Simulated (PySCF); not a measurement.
Isomers of C6H6F2. Method used: PBE0-D3(BJ)/def2-SVP geometry optimisation, gas phase in PySCF. Energies are electronic, without zero-point or thermal terms, for one conformer each. No frequencies were run at this level. Point groups hold within 0.08 Å.

Problem. Rank from lowest to highest electronic energy at this level (kcal/mol).
A. `[CH2:1]=[CH:2]/[CH:3]=[CH:4]\[CH:5]=[C:6]([F:7])[F:8]` with C1–C2–C3–C4 180°, C3–C4–C5–C6 180°
B. `FC1(F)C=C[C@@H]2C[C@@H]21`
C. `C1=C[C@H](F)C(F)=CC1`
D. `[CH2:1]=[CH:2]/[C:3]([F:4])=[C:5](\[F:6])[CH:7]=[CH2:8]` with C1–C2–C3–F4 0°, C3–C5–C7–C8 180°
E. `[F:1][C:2]1=[CH:3][CH2:4][C@H:5]([F:6])[CH:7]=[CH:8]1` with C2–C3–C4–C5 26°, C3–C4–C5–F6 83°, C4–C5–C7–C8 27°, F1–C2–C8–C7 172°
F. `FC1=C[C@@H](F)C=CC1`
G. `[F:1][C:2]1=[C:3]([F:4])[CH2:5][CH2:6][CH:7]=[CH:8]1` with C2–C3–C5–C6 31°, C3–C5–C6–C7 -43°, C5–C6–C7–C8 32°, F1–C2–C8–C7 169°
H. `[F:1]/[CH:2]=[C:3]1[CH:4]=[C:5]\1[CH2:6][CH2:7][F:8]` with C4–C5–C6–C7 7°, C5–C6–C7–F8 -59°
I. `[CH2:1]=[CH:2]/[C:3]([F:4])=[C:5](/[F:6])[CH:7]=[CH2:8]` with C1–C2–C3–F4 1°, C3–C5–C7–C8 180°
J. `[CH2:1]=[C:2]([F:3])/[CH:4]=[CH:5]\[CH:6]=[CH:7]/[F:8]` with C1–C2–C4–C5 179°, C4–C5–C6–C7 -179°

Solution. F (0.0), E (0.5), B (0.6), C (2.0), G (2.1), A (17.2), J (19.9), D (21.4), I (24.1), H (60.4).

As drawn, the highest has a three-membered ring, which the lowest lacks. Neighbours under 2.5 kcal/mol apart (FC1=C[C@@H](F)C=CC1 and FC1=CC[C@H](F)C=C1; FC1=CC[C@H](F)C=C1 and FC1(F)C=C[C@@H]2C[C@@H]21; FC1(F)C=C[C@@H]2C[C@@H]21 and FC1=CCC=C[C@@H]1F; FC1=CCC=C[C@@H]1F and FC1=C(F)CCC=C1; others) can change places with a better method, another conformer or zero-point energy. C=C/C(F)=C(\F)C=C and C=C/C(F)=C(/F)C=C are stereoisomers, 2.7 kcal/mol apart in the conformers taken.

```csv
SMILES,E (Eh),E rel (kcal/mol),dipole (D),point group,"A, B, C (MHz)"
FC1=C[C@@H](F)C=CC1,-431.11982,0.0,2.31,C1,"3373, 1722, 1204"
FC1=CC[C@H](F)C=C1,-431.11906,0.5,2.10,–,"3935, 1574, 1325"
FC1(F)C=C[C@@H]2C[C@@H]21,-431.11889,0.6,2.65,C1,"3480, 2053, 1796"
FC1=CCC=C[C@@H]1F,-431.11657,2.0,3.07,C1,"2947, 2132, 1334"
FC1=C(F)CCC=C1,-431.11641,2.1,2.78,C1,"2989, 2106, 1274"
C=C/C=C\C=C(F)F,-431.09241,17.2,0.73,Cs,"6513, 784.3, 700.0"
C=C(F)/C=C\C=C/F,-431.08805,19.9,0.34,–,"6735, 882.1, 780.0"
C=C/C(F)=C(\F)C=C,-431.08566,21.4,0.00,C2h,"4624, 1262, 991.3"
C=C/C(F)=C(/F)C=C,-431.08149,24.1,2.33,C2v,"3976, 1325, 993.6"
F/C=C1C=C\1CCF,-431.02356,60.4,3.86,C1,"7525, 791.9, 738.9"
```

Problem. How do the relative energies change in single points at B3LYP/pcSseg-1 (no added dispersion term) on the same geometries?

Solution. 
```json
{"SMILES": "FC1=C[C@@H](F)C=CC1", "PBE0-D3(BJ)/def2-SVP (kcal/mol)": "0.0", "B3LYP/pcSseg-1 (kcal/mol)": "0.0", "shift": "0.0"}
{"SMILES": "FC1=CC[C@H](F)C=C1", "PBE0-D3(BJ)/def2-SVP (kcal/mol)": "0.5", "B3LYP/pcSseg-1 (kcal/mol)": "0.7", "shift": "+0.2"}
{"SMILES": "FC1(F)C=C[C@@H]2C[C@@H]21", "PBE0-D3(BJ)/def2-SVP (kcal/mol)": "0.6", "B3LYP/pcSseg-1 (kcal/mol)": "7.7", "shift": "+7.1"}
{"SMILES": "FC1=CCC=C[C@@H]1F", "PBE0-D3(BJ)/def2-SVP (kcal/mol)": "2.0", "B3LYP/pcSseg-1 (kcal/mol)": "2.1", "shift": "+0.1"}
{"SMILES": "FC1=C(F)CCC=C1", "PBE0-D3(BJ)/def2-SVP (kcal/mol)": "2.1", "B3LYP/pcSseg-1 (kcal/mol)": "4.2", "shift": "+2.1"}
{"SMILES": "C=C/C=C\\C=C(F)F", "PBE0-D3(BJ)/def2-SVP (kcal/mol)": "17.2", "B3LYP/pcSseg-1 (kcal/mol)": "11.2", "shift": "-6.0"}
{"SMILES": "C=C(F)/C=C\\C=C/F", "PBE0-D3(BJ)/def2-SVP (kcal/mol)": "19.9", "B3LYP/pcSseg-1 (kcal/mol)": "12.2", "shift": "-7.7"}
{"SMILES": "C=C/C(F)=C(\\F)C=C", "PBE0-D3(BJ)/def2-SVP (kcal/mol)": "21.4", "B3LYP/pcSseg-1 (kcal/mol)": "14.0", "shift": "-7.4"}
{"SMILES": "C=C/C(F)=C(/F)C=C", "PBE0-D3(BJ)/def2-SVP (kcal/mol)": "24.1", "B3LYP/pcSseg-1 (kcal/mol)": "16.6", "shift": "-7.5"}
{"SMILES": "F/C=C1C=C\\1CCF", "PBE0-D3(BJ)/def2-SVP (kcal/mol)": "60.4", "B3LYP/pcSseg-1 (kcal/mol)": "58.2", "shift": "-2.2"}
```

Each column counts from its own lowest isomer. The lowest isomer stays, but the order above it changes; the largest shift is 7.7 kcal/mol.

Problem. As an exercise, what shares would exp(−E/RT) give at 298.15 K from these electronic energies alone (no entropy, no degeneracies)?

Solution. RT = 0.592 kcal/mol: FC1=C[C@@H](F)C=CC1 53.1 %, FC1=CC[C@H](F)C=C1 23.8 %, FC1(F)C=C[C@@H]2C[C@@H]21 19.9 %, FC1=CCC=C[C@@H]1F 1.7 %, FC1=C(F)CCC=C1 1.4 %, C=C/C=C\C=C(F)F under 0.1 %, C=C(F)/C=C\C=C/F under 0.1 %, C=C/C(F)=C(\F)C=C under 0.1 %, C=C/C(F)=C(/F)C=C under 0.1 %, F/C=C1C=C\1CCF under 0.1 %.

Wall times with 14 atoms in the input: B3LYP/pcSseg-1 NMR shielding (10 runs), 14 to 36 s each; PBE0-D3(BJ)/def2-SVP geometry optimisation (10 runs), 69 s to 3 min each. They ran on one thread of various Arm Neoverse processors. This isn't a like-for-like benchmark. The hosts were shared, so the times are rough.
